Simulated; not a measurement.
A set of 12 reactions (hydrolysis), with CCSD(T)/CBS values in kJ/mol:

```csv
reaction,ΔE
`[CH3][Ta]([F])([F])=[S]` + H₂O → `[CH3][Ta]([OH])([F])=[S]` + H–F,20.3
`B[CH2][Zn][CH3]` + H₂O → `BCO` + `[CH3][ZnH]`,145.1
`BC[O][AlH][Cl]` + H₂O → `[OH][AlH][Cl]` + `BCO`,-1.4
`[CH3][AlH][GeH3]` + H₂O → `[OH][GeH3]` + `[CH3][AlH2]`,17.4
`[CH3][Mg][F]` + H₂O → `[OH][Mg][F]` + CH₄,-129.1
`F[CH2][InH2]` + H₂O → `[OH][InH2]` + `CF`,-81.9
`C=C(F)N[SiH3]` + H₂O → `C=C(O)F` + `N[SiH3]`,23.9
`CC(N)N` + H₂O → `CC(N)O` + NH₃,-0.2
`[F][Ge]([F])([F])[Br]` + H₂O → `[OH][Ge]([F])([F])[F]` + HBr,32.1
`CCB(CC)CC` + H₂O → `CCB(O)CC` + `CC`,-138.3
`[F][Ge]([F])([F])[SiH3]` + H₂O → `[OH][Ge]([F])([F])[F]` + SiH₄,-5.1
`C[SiH2]N(C)C` + H₂O → `CN(C)[SiH2]O` + CH₄,-111.3
```

Program: an electronic-structure code. Geometries: PBE0-D4/def2-TZVP. ΔE: electronic, gas phase. CCSD(T)/CBS adds triple-zeta CCSD(T) − MP2 to the extrapolated MP2 energy (def2 sets, frozen cores). This one scheme is used for every species. Functionals use def2-TZVPP. B3LYP here is the variant with VWN-RPA as its local correlation; programs differ in this. def2 core potentials past Kr. For Br, Ge, In, Mg, Ta outer-core shells are correlated without core-valence functions, which leaves a few kJ/mol of doubt a bond. Scalar relativity is left out up to krypton. Each species was taken in one conformer, which may not be the lowest. Close contacts that the SMILES don't draw, and that count in the energies: O···B 1.68 Å in `BCO`.

Task: Give the mean, mean absolute and largest difference (level minus CCSD(T)/CBS, kJ/mol) for: PBE-D4, PBE0-D4, B3LYP-D4, ωB97M-V, B2PLYP, r2SCAN, PBE0, B3LYP, CCSD/def2-TZVPP, CCSD(T)/def2-TZVPP, HF/def2-QZVPP, MP2/def2-QZVPP, HF/CBS(def2), CCSD/CBS(def2). (An estimate is asked.)

Result: Computed: 
```csv
level,mean,mean absolute,largest
PBE-D4,1.1,8.3,-19.1
PBE0-D4,1.0,5.6,-13.1
B3LYP-D4,-2.6,5.4,-13.4
ωB97M-V,-3.9,5.6,-17.1
B2PLYP,-6.7,7.6,-14.6
r2SCAN,-5.2,6.7,-15.3
PBE0,-1.3,6.4,-14.9
B3LYP,-6.5,8.0,-19.8
CCSD/def2-TZVPP,-4.7,5.1,-14.9
CCSD(T)/def2-TZVPP,-4.2,4.7,-13.5
HF/def2-QZVPP,-11.3,16.5,-30.2
MP2/def2-QZVPP,-1.7,3.9,-8.4
HF/CBS(def2),-11.3,16.5,-30.4
CCSD/CBS(def2),-0.5,1.4,4.5
```

The largest T1 diagnostic in the set is 0.020, for `[CH3][Ta]([F])([F])=[S]` (customary mark 0.02).

CCSD(T)/CBS is a level of theory with its own doubt, and the functionals carry their triple-zeta basis error, so these figures describe this set and don't rank the functionals.

Wall-clock times of runs on species here (2 to 22 atoms): PBE-D4/def2-TZVPP single point (34 runs), 0.2 to 7.5 s each on 2 to 8 threads, plus one NVIDIA H100 GPU for 2 of the runs; B97M-V/def2-TZVPP single point (32 runs), 0.45 to 17 s each on 2 to 8 threads, plus one NVIDIA H100 GPU for 2 of the runs; PBE0-D4/def2-TZVP relaxation (34 runs), 0.76 to 63 s each on 2 to 8 threads, plus one NVIDIA H100 GPU for 2 of the runs; PBE0-D4/def2-TZVP vibrational analysis (30 runs), 0.8 s to 16 min each on 2 to 4 threads, plus one NVIDIA H100 GPU for one of the runs. They ran on various AMD EPYC, Arm Neoverse and Intel Xeon processors (where recorded). Some hosts and some GPUs were shared with other jobs. The program was a development build.
